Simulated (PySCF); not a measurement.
Identify the unknown among the candidates.

All candidates are C8H11FSi.

| technique | computed result |
| --- | --- |
| 1H NMR | chemical shifts (computed TMS as zero) by class: 4.67 (1 H), 4.23 (1 H), 3.14 (1 H), 2.90 (1 H), 2.17 (3 H), 1.48 (1 H), 0.41 (3 H) ppm [GIAO PBE0/pcSseg-1] |
| NMR, other nuclei | isotropic shieldings of nuclei other than C and H, by class: 365 (1 F), 382 (1 Si) ppm [GIAO PBE0/pcSseg-1] |
| Rotational structure | rotational constants A, B, C: 1.025, 0.952, 0.674 GHz [GFN2-xTB] |
| 13C NMR | chemical shifts (computed TMS as zero) by class: 97.9 (1 C), 88.7 (1 C), 84.6 (1 C), 84.5 (1 C), 79.7 (1 C), 33.3 (1 C), 5.2 (1 C), -9.6 (1 C) ppm [GIAO PBE0/pcSseg-1] |
| Dipole | 1.99 D [PBE0/pcSseg-1] |

Gas-phase values; electronic properties from PySCF, density fitting. Levels stand in brackets. One conformer (not necessarily the lowest) at the GFN2-xTB geometry, without solvent, vibrations or thermal averaging. NMR classes are plain means over equivalent atoms (diastereotopic ones count apart unless rotation or inversion swaps them), as if these changed places fast.

**Question.** Which candidate is it?
A. `C#C[Si@@H]1C[C@@H](C2CC2)[C@H]1F`
B. `C#C[Si@](F)(C#CC)C(C)C`
C. `C#CC[C@](F)(C#CC)[SiH2]C`

**Answer.** C. It is `C#CC[C@](F)(C#CC)[SiH2]C`. Numbering: `[CH:1]#[C:2][CH2:3][C@:4]([F:5])([C:6]#[C:7][CH3:8])[SiH2:9][CH3:10]`. Its formula, C8H11FSi, gives 4 degrees of unsaturation: 0 rings and 4 π bonds in the structure found. 8 carbons fall into 8 classes; from least to most shielded: alkyne carbon [C7] (97.9 ppm), sp3 C–F carbon [C4] (88.7 ppm), alkyne carbon [C6] (84.6 ppm), alkyne carbon [C2] (84.5 ppm), terminal alkyne carbon [C1] (79.7 ppm), propargylic carbon [C3] (33.3 ppm), propargylic carbon [C8] (5.2 ppm), Si-methyl carbon [C10] (-9.6 ppm). Hydrogen classes from least to most shielded: 1 H on an SiH2 silicon, Si9 (4.67 ppm), 1 H on an SiH2 silicon, Si9 (4.23 ppm), 1 H on a propargylic carbon, C3 (3.14 ppm), 1 H on a propargylic carbon, C3 (2.90 ppm), 3 H on a propargylic carbon, C8 (2.17 ppm), 1 H on a terminal alkyne carbon, C1 (1.48 ppm), 3 H on an Si-methyl carbon, C10 (0.41 ppm, a mean of values up to 0.5 ppm apart in this geometry). The other shieldings belong to: 365 ppm, alkyl fluorine [F5]; 382 ppm, SiH2 silicon [Si9]. The optimised geometry has point group C1 and is an asymmetric top.

The others, at the same levels:
- `C#C[Si@@H]1C[C@@H](C2CC2)[C@H]1F` fails: its computed 13C shifts are 107.6 (1 C), 95.9 (1 C), 87.4 (1 C), 50.2 (1 C), 18.2 (1 C), 16.0 (1 C), 8.9 (1 C), 4.1 (1 C) ppm, 1H shifts are 5.58 (1 H), 5.24 (1 H), 2.24 (1 H), 1.85 (1 H), 1.49 (1 H), 1.30 (1 H), 0.89 (1 H), 0.75 (1 H), 0.49 (1 H), 0.25 (1 H), 0.08 (1 H) ppm and rotational constant A is 2.729 GHz (against 1.025 GHz).
- `C#C[Si@](F)(C#CC)C(C)C` fails: its computed 13C shifts are 113.1 (1 C), 101.2 (1 C), 88.1 (1 C), 82.0 (1 C), 22.5 (1 C), 18.1 (1 C), 17.6 (1 C), 5.7 (1 C) ppm, 1H shifts are 2.11 (3 H), 1.89 (1 H), 1.25 (1 H), 1.19 (3 H), 1.06 (3 H) ppm and rotational constant A is 1.092 GHz (against 1.025 GHz).

Each candidate is one conformer, not necessarily the lowest. The conformers computed, where there is a choice (atom-mapped SMILES and torsion angles):
- `[CH:1]#[C:2][CH2:3][C@:4]([F:5])([C:6]#[C:7][CH3:8])[SiH2:9][CH3:10]`: C2–C3–C4–F5 -179°, C3–C4–Si9–C10 -172°
- `[CH:1]#[C:2][Si@@H:3]1[CH2:4][C@@H:5]([CH:6]2[CH2:7][CH2:8]2)[C@H:9]1[F:10]`: C4–C5–C6–C7 -156°
- `[CH:1]#[C:2][Si@:3]([F:4])([C:5]#[C:6][CH3:7])[CH:8]([CH3:9])[CH3:10]`: C2–Si3–C8–C9 62°

Run times: 3 timed runs behind this (PBE0/pcSseg-1 NMR shielding; inputs of 21 atoms) needed 40 s to 2 min of wall time each, on one thread of Arm Neoverse N1 or Arm Neoverse V2. The hosts were shared with other jobs.
